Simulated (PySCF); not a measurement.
**Field gradients at the hydrogen positions**

C7H9ClO2.
Geometry (GFN2-xTB, Å), atoms numbered from 1 in this order:
```xyz
19
C7H9ClO2 angstrom
C      2.3250   -0.0400    1.6615
C      1.2886    0.3939    0.9478
C      0.5782   -0.3753   -0.0591
C      1.0943   -1.7334   -0.3979
C     -0.5066    0.1960   -0.6591
O     -0.8516    1.4911   -0.3503
C     -2.1060    1.6453    0.2903
C     -1.2611   -0.4674   -1.7203
O     -1.3565   -1.6316   -1.9645
Cl    -2.0801    0.6997   -2.7867
H      2.7460   -1.0237    1.5456
H      2.7891    0.5892    2.4012
H      0.9114    1.3938    1.1095
H      0.9389   -2.3999    0.4497
H      2.1633   -1.6828   -0.5958
H      0.5902   -2.1596   -1.2572
H     -2.2810    2.7176    0.3473
H     -2.9162    1.1736   -0.2705
H     -2.0756    1.2226    1.3010
```

Level: PBE0/pcSseg-1 (PySCF, non-relativistic); Q(2H) = 0.00286 b; rigid geometry, the same for H and D, with no vibrational averaging.

Question: Rank these positions by the coupling χzz of a deuteron there, largest first.
A. H11 (vinylic hydrogen)
B. H18 (methyl hydrogen)
C. H13 (vinylic hydrogen)
D. H17 (methyl hydrogen)

Answer: A (225 kHz), C (214 kHz), D (205 kHz), B (196 kHz).

What are Vzz, η and χzz (234.96 MHz × Q × Vzz) at all hydrogens?

| atom | bonded to | bond length (Å) | Vzz (au) | η | χzz (kHz) |
| --- | --- | --- | --- | --- | --- |
| H11 | C1 | 1.076 | 0.3353 | 0.04 | 225 |
| H12 | C1 | 1.076 | 0.3362 | 0.04 | 226 |
| H13 | C2 | 1.081 | 0.3183 | 0.05 | 214 |
| H14 | C4 | 1.089 | 0.3111 | 0.03 | 209 |
| H15 | C4 | 1.088 | 0.3106 | 0.03 | 209 |
| H16 | C4 | 1.084 | 0.3069 | 0.05 | 206 |
| H17 | C7 | 1.088 | 0.3055 | 0.08 | 205 |
| H18 | C7 | 1.092 | 0.2921 | 0.11 | 196 |
| H19 | C7 | 1.096 | 0.2900 | 0.08 | 195 |

How does χzz go with the bond length over the 9 C–H bonds?

A straight-line fit has a slope of -14.9 kHz for each 0.01 Å, with a correlation coefficient of -0.94, over lengths from 1.076 to 1.096 Å. The longer bonds have the smaller couplings here.

Give the 2H NMR doublet splittings at H16 for a magnetic field along the z, y and x axes of the gradient: 3χ/2, 3χ(1 + η)/4, 3χ(1 − η)/4.

With |χ| = 206.2 kHz and η = 0.053: 309, 163 and 146 kHz, to first order and without motion.

One conformer (not necessarily the lowest) at the GFN2-xTB geometry, without solvent, vibrations or thermal averaging. GFN2-xTB bond lengths can be off by several hundredths of an ångström, more for odd bonds, and the gradients follow them. With so small a basis the couplings can be 20 % off.

These values come from a run that also computed NMR shieldings. Rough CPU time on one thread of a shared machine: about 2.2 min.

Timing: the PBE0/pcSseg-1 NMR shielding run behind this (19 atoms in its input) took 2.3 min (wall time) on one thread (processor not recorded).
